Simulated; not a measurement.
A set of 12 reactions (ligand exchange), with CCSD(T)/CBS values in kJ/mol:

```
                                                                          reaction      ΔE
                  `[F][Sn]([F])([F])[GeH3]` + HBr → `[F][Sn]([F])([F])[Br]` + GeH₄   -17.3
                             `BO[SiH2][GeH3]` + `CSS` → `CS[S][GeH3]` + `BO[SiH3]`   -35.1
  `N[SiH]([SiH3])CCl` + `B[SiH](O)[SiH3]` → `B[SiH]([SiH3])O[SiH3]` + `N[SiH2]CCl`  -108.7
`[SiH3][SiH2]SCS` + `[OH][Al]([OH])[Br]` → `[OH][Al]([Br])[O][SiH3]` + `[SiH3]SCS`  -101.8
                           `N[SiH]([SiH3])CCl` + `BO` → `BO[SiH](N)[SiH3]` + `CCl`  -103.8
                                 `B[SiH2]C` + `C[SiH2]N` → `BN[SiH2]C` + `C[SiH3]`  -169.2
                 `[CH3][AlH][AlH][F]` + `C[SeH]` → `[CH3][AlH][Se]C` + `[F][AlH2]`  -125.2
                              `O=C(O)C[SiH2]F` + H₂Te → `F[SiH2][TeH]` + `CC(=O)O`   -60.8
                  `C[SiH](Cl)[SiH2][AlH2]` + HCl → `C[SiH](Cl)Cl` + `[AlH2][SiH3]`   -69.3
                                            `CB(F)BCl` + CH₃OH → `COB(C)F` + `BCl`  -170.3
    `[SiH3]/C=C\CCl` + `[OH][Al]([SH])[SH]` → `[SiH3][O][Al]([SH])[SH]` + `C=CCCl`  -115.1
              `[AlH2][SiH3]` + `[CH2]1[NH][AlH]1` → `[AlH2][N]1[CH2][AlH]1` + SiH₄  -107.3
```

Program: an electronic-structure code. Geometries: PBE0-D4/def2-TZVP. ΔE: electronic, gas phase. CCSD(T)/CBS is the MP2 limit (def2-TZVPP, def2-QZVPP) plus CCSD(T) − MP2 in def2-TZVPP, frozen cores. This one scheme is used for every species. DFT in def2-TZVPP. B3LYP here is the variant with VWN-RPA as its local correlation; programs differ in this. Elements past krypton have def2 core potentials. For Br, Ge, Se, Sn, Te outer-core shells are correlated without core-valence functions, which leaves a few kJ/mol of doubt a bond. Scalar relativity is left out up to krypton. Each species was taken in one conformer, which may not be the lowest. Close contacts that the SMILES don't draw, and that count in the energies: Al···Cl 2.52 Å in `C[SiH](Cl)[SiH2][AlH2]`.

Q: Give the mean, mean absolute and largest difference (level minus CCSD(T)/CBS, kJ/mol) for: PBE0-D4, B3LYP-D4, ωB97M-V, B2PLYP, PBE, r2SCAN, PBE0, HF/def2-TZVPP, MP2/def2-TZVPP, CCSD/def2-TZVPP, HF/def2-QZVPP, MP2/def2-QZVPP, HF/CBS(def2), CCSD/CBS(def2). (Estimate.)

A: Computed: 
```
          level   mean  mean absolute  largest
        PBE0-D4    9.2            9.6     19.9
       B3LYP-D4    0.0            2.0      6.6
        ωB97M-V   -0.9            2.7      6.2
         B2PLYP   -4.0            4.7    -11.7
            PBE   13.0           14.0     27.0
         r2SCAN    1.8            2.5      7.2
           PBE0    8.4            9.1     17.5
  HF/def2-TZVPP  -16.8           17.7    -44.1
 MP2/def2-TZVPP   -5.5            5.8    -14.4
CCSD/def2-TZVPP   -1.4            3.9     -7.8
  HF/def2-QZVPP  -18.0           18.8    -45.1
 MP2/def2-QZVPP   -6.0            6.0    -13.5
   HF/CBS(def2)  -18.1           18.9    -45.2
 CCSD/CBS(def2)   -1.5            2.5     -7.0
```

The largest T1 diagnostic in the set is 0.015, for `[CH2]1[NH][AlH]1` (customary mark 0.02).

CCSD(T)/CBS is a level of theory with its own doubt, and the functionals carry their triple-zeta basis error, so these figures describe this set and don't rank the functionals.

Wall-clock times of runs on species here (2 to 14 atoms): PBE0-D4/def2-TZVPP single point (46 runs), 0.2 to 6 s each; B97M-V/def2-TZVPP single point (40 runs), 0.7 to 16 s each; wB97M-V/def2-TZVPP single point (46 runs), 0.8 to 21 s each; MP2/def2-QZVPP single point (33 runs), 4.2 to 45 s each; PBE0-D4/def2-TZVP relaxation (46 runs), 0.65 s to 5.4 min each; PBE0-D4/def2-TZVP vibrational analysis (40 runs), 1.5 s to 3.8 min each. They ran on 2 to 4 threads of various AMD EPYC, Arm Neoverse and Intel Xeon processors (where recorded). Some hosts were shared, so the times are rough. The program was a development build.
